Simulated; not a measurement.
Reactions of H$_{6}$IN$_{3}$Zr, SMILES `[NH2][Zr]([NH2])([NH2])[I]`.

Calculated with an electronic-structure code (gas phase, PBE0-D4/def2-TZVP geometries, no zero-point term in ΔE). CBS: MP2 limit from def2 TZ/QZ plus the TZ coupled-cluster correction, frozen cores. This one scheme is used for every species. DFT in def2-TZVPP. Elements past krypton have def2 core potentials. For I, Zr outer-core shells are correlated without core-valence functions, which leaves a few kJ/mol of doubt a bond. Each species was taken in one conformer, which may not be the lowest.

```
                                                                                           reaction  r2SCAN-D4 (kJ/mol)  CCSD(T)/CBS(def2) (kJ/mol)
`[NH2][Zr]([NH2])([NH2])[I]` + `CO[SiH](F)[SiH3]` → `[NH2][Zr]([NH2])([F])[I]` + `CO[SiH](N)[SiH3]`                 -31                         -21
                              `[NH2][Zr]([NH2])([NH2])[I]` + H–F → `[NH2][Zr]([NH2])([F])[I]` + NH₃                -121                        -107
                `[NH2][Zr]([NH2])([NH2])[I]` + `FCC(F)I` → `[NH2][Zr]([NH2])([NH2])[F]` + `FC(I)CI`                 -49                         -54
          `[NH2][Zr]([NH2])([NH2])[I]` + `NCO[SiH3]` → `[NH2][Zr]([NH2])([NH2])[NH2]` + `[SiH3]OCI`                 117                         112
    `[NH2][Zr]([NH2])([NH2])[I]` + `FB[SiH2][SiH3]` → `[NH2][Zr]([NH2])([F])[I]` + `NB[SiH2][SiH3]`                -130                        -121
                             `[NH2][Zr]([NH2])([NH2])[I]` + H–F → `[NH2][Zr]([NH2])([NH2])[F]` + HI                 -14                          -1
                           `[NH2][Zr]([NH2])([NH2])[I]` + NH₃ → `[NH2][Zr]([NH2])([NH2])[NH2]` + HI                 123                         122
```

Largest T1 diagnostic: 0.016, for `[NH2][Zr]([NH2])([NH2])[F]`.

Wall times of runs on species here (2 to 14 atoms): PBE0-D4/def2-TZVPP single point (15 runs), 0.15 to 11 s each on 2 to 4 threads, plus one NVIDIA H100 GPU for 2 of the runs; PBE0-D4/def2-TZVP vibrational analysis (11 runs), 1.2 s to 2.8 min each on 2 to 4 threads, plus one NVIDIA H100 GPU for 2 of the runs. They ran on various AMD EPYC, Arm Neoverse and Intel Xeon processors (where recorded). Some hosts and some GPUs were shared with other jobs. The program was a development build.
